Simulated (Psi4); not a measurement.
AuCl, singlet, at a GFN2-xTB geometry (such geometries of metal compounds can be far from the true shape) (core potentials on Au).

Psi4 was given this input:
```
memory 2 GB

molecule mol {
0 1
  Au   -0.000000   -0.000000   -0.396080
  Cl    0.000000    0.000000    1.840608
}

set basis def2-sv(p)
set reference rks

energy('r2scan')
print_variables()
```

**Question.** What dipole moment does Psi4 with R2SCAN/def2-SV(P) give?

**Answer.** 3.36 D

**Question.** Estimate the number of basis functions that R2SCAN/def2-SV(P) returns for this input.

**Answer.** 43

**Question.** What is the computed nuclear repulsion energy (R2SCAN/def2-SV(P))?

**Answer.** 76.4185 Eh

**Question.** Predict the total energy from R2SCAN/def2-SV(P).

**Answer.** -595.8187 Eh
